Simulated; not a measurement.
Consider the redistribution: `B[Si](F)(F)F` + `N#C[SiH2]Cl` → `BC#N` + `F[Si](F)(F)[SiH2]Cl`.

Isolated molecules relaxed with PBE0-D4/def2-TZVP; ΔE leaves out vibrations. CBS: MP2 limit from def2 TZ/QZ plus the TZ coupled-cluster correction, frozen cores. This one scheme is used for every species. DFT in def2-TZVPP. One conformer a species, not always the lowest.

```tsv
level	ΔE (kcal/mol)
r2SCAN-D4	-8.2
BLYP	-8.1
CAM-B3LYP	-6.4
MP2/def2-SVP	-4.1
```

(1) What does CCSD(T)/CBS give? (Best estimate.)

Largest T1 diagnostic among the species: 0.014.

Results:

(1) Computed: -5.6 kcal/mol. The listed levels differ from it by -2.6, -2.5, -0.8, 1.5 kcal/mol.

From r2SCAN to r2SCAN0 (25 % exact exchange), in def2-TZVPP and without D4, ΔE moves by +0.7 kcal/mol. Leaving LDA and LC-ωPBE aside and taking each functional with its dispersion term where it has one, the values, not all of them listed here, spread over 3.6 kcal/mol, from PBE-D4 to ωB97M-V. LDA lies −0.8 kcal/mol from PBE without D4.

CCSD(T)/CBS has its own doubt, a few kJ/mol and more with outer-core shells, so smaller differences from it don't rank the levels.

Wall-clock times of runs on species here (5 to 8 atoms): PBE-D4/def2-TZVPP single point (4 runs), 0.75 to 3.1 s each; PBE0-D4/def2-TZVP vibrational analysis (4 runs), 11 s to 2.1 min each. They ran on 2 to 4 threads (processor not recorded). The program was a development build.
